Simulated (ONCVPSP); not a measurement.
## Before and after: ONCV potential for Cm

Cm, optimised norm-conserving Vanderbilt (ONCV), made with ONCVPSP 4.0.1 (PBEsol, scalar-relativistic). Core [Xe] 4f14 5d10, reference 5f7 6s2 6p6 6d1 7s1.5 7p0.5. Waves: 6s+7s: rc 2.40 bohr, ncon 4, nbas 8, qcut 3.9 1/bohr, 2 projectors; 6p+7p: rc 2.85 bohr, ncon 4, nbas 9, qcut 5.2 1/bohr, 2 projectors; 6d: rc 2.90 bohr, ncon 3, nbas 6, qcut 3.8 1/bohr, 2 projectors, debl 0.6 Ha; 5f: rc 1.45 bohr, ncon 3, nbas 7, qcut 12.5 1/bohr, 3 projectors, debl 1.2 Ha. Local part: polynomial inside 1.45 bohr (lpopt 3, dvloc0 2 Ha). Core correction: none.

Change: p: qcut 7.

Cutoffs: the cutoffs (Ha) at which the residual kinetic energy of the hardest occupied pseudo-wave falls to 1 and 0.1 mHa per electron; they do not see the model core or the augmentation charge, which bear on the density cutoff. Errors are all-electron minus pseudo energies relative to the spin-unpolarised reference configuration.

Predict the effect on cutoff, ghosts and configuration errors.

The potential gets neither clearly harder nor softer (56 Ha and 63 Ha → 56 Ha and 63 Ha); the f channel sets the loose cutoff, while the largest relative change is in p, which becomes harder; the errors of the 4 common tests hardly move; neither file shows a bound ghost.

```tsv
quantity	base	changed
cutoff, loose	56 Ha	56 Ha
cutoff, tight	63 Ha	63 Ha
loose cutoff by channel	s 6.2 Ha, p 6.0 Ha, d 5.3 Ha, f 56 Ha	s 6.2 Ha, p 11 Ha, d 5.3 Ha, f 56 Ha
bound ghosts	none	none
GHOST(+) flags under 300 eV	s at 64.1 eV	s at 64.1 eV
error for 5f7 6s2 6p6 6d1 7s2 7p0, meV [ΔE -1.77 eV]	+0.8	+0.8
error for 5f7 6s2 6p6 6d1 7s1 7p0, meV [ΔE 5.41 eV]	-3.5	-3.4
error for 5f7 6s2 6p6 6d1 7s0 7p0, meV [ΔE 18.22 eV]	-12	-12
error for 5f7 6s2 6p6 6d2 7s0 7p0, meV [ΔE 7.55 eV]	-19	-19
s: phases at 2.43 bohr within 0.05 rad from the reference energy up to (Ha; the scan ends near 5)	1.9	1.9
p: phases at 2.89 bohr within 0.05 rad from the reference energy up to (Ha; the scan ends near 5)	2.8	3.2
d: phases at 2.94 bohr within 0.05 rad from the reference energy up to (Ha; the scan ends near 5)	4.2	4.2
f: phases at 1.47 bohr within 0.05 rad from the reference energy up to (Ha; the scan ends near 5)	to the end of the scan	to the end of the scan
```

Cost: of two timed runs behind this, the shorter took 9.3 s of wall time and the longer 9.7 s, on one thread (processor not recorded).
